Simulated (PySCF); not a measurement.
Species: C5H9N2O (charge +1).
Numbering: `[NH2:1]/[C:2]([OH:3])=[CH:4]\[CH:5]=[CH:6]/[CH:7]=[NH2+:8]` (hydrogens: H9, H10 on N1; H11 on O3; H12 on C4; H13 on C5; H14 on C6; H15 on C7; H16, H17 on N8)

Method used: B3LYP/def2-SV(P) geometry optimisation, gas phase in PySCF 2.14.0.

Q: What internal coordinates does the optimisation give?

A: 
| bond | length (Å) | order |
| --- | --- | --- |
| N1–C2 | 1.341 | single |
| C2–O3 | 1.324 | single |
| C2=C4 | 1.411 | double |
| C4–C5 | 1.387 | single |
| C5=C6 | 1.410 | double |
| C6–C7 | 1.388 | single |
| C7=N8 | 1.332 | double |
| N1–H9, N1–H10 | 1.016 | single |
| O3–H11 | 0.975 | single |
| C4–H12 | 1.092 | single |
| C5–H13 | 1.099 | single |
| C6–H14 | 1.095 | single |
| C7–H15 | 1.096 | single |
| N8–H16 | 1.018 | single |
| N8–H17 | 1.016 | single |

Bonds in one row agree within 0.01 Å and their mean is given. Orders are formal, as drawn. A selection of angles:
| angle | degrees |
| --- | --- |
| N1–C2–O3 | 118.9 |
| N1–C2–C4 | 125.9 |
| O3–C2–C4 | 115.2 |
| C2–C4–C5 | 125.0 |
| C4–C5–C6 | 129.0 |
| C5–C6–C7 | 124.6 |
| C6–C7–N8 | 125.3 |
| H9–N1–C2 | 122.1 |
| H10–N1–C2 | 121.2 |
| H11–O3–C2 | 114.7 |
| H16–N8–C7 | 121.6 |

Dihedral angles: N1–C2–C4–C5 -2° (synperiplanar); C2–C4–C5–C6 180° (antiperiplanar); C4–C5–C6–C7 -1° (synperiplanar); C5–C6–C7–N8 180° (antiperiplanar); H11–O3–C2–N1 -2° (synperiplanar). The mirror-image conformer, all signs reversed, is as good.

C2 (vinylic carbon bearing oxygen) is planar (angles 125.9°, 118.9° and 115.2°, sum 360.0°, 0.00 Å off the plane of its three neighbours). Of the pairs four or more bonds apart, H10···H13 is among the closest relative to their van der Waals radii: 2.10 Å, 87 % of the sum of Bondi's values. C7 (C=N carbon) is planar (angles 125.3°, 120.4° and 114.4°, sum 360.0°, 0.00 Å off the plane of its three neighbours). N8 (nitrogen bonded to C and 2 H) is planar (angles 121.6°, 121.3° and 117.2°, sum 360.0°, 0.00 Å off the plane of its three neighbours). The 8 heavy atoms lie in one plane (0.019 Å rms). N1 (enamine nitrogen) is planar (angles 122.1°, 121.2° and 116.6°, sum 360.0°, 0.00 Å off the plane of its three neighbours). C5 (alkene CH carbon) is planar (angles 129.0°, 117.7° and 113.3°, sum 360.0°, 0.00 Å off the plane of its three neighbours).

Point group: near Cs, missed by 0.17 Å at most; the miss may be what the optimiser left on a soft mode. Whether it is a minimum is left open (no frequencies). One conformer (not necessarily the lowest) at the B3LYP/def2-SV(P) geometry, without solvent, vibrations or thermal averaging. Torsions: N1–C2–O3–H -2°, C2–C4–C5–C6 180°, C5–C6–C7–N8 180°.

Time and hardware: the B3LYP/def2-SV(P) geometry optimisation behind this (17 atoms in its input) took 31 s on one thread of Arm Neoverse V2, with a peak memory of 0.6 GiB. The host was shared with other jobs, which can slow a run.
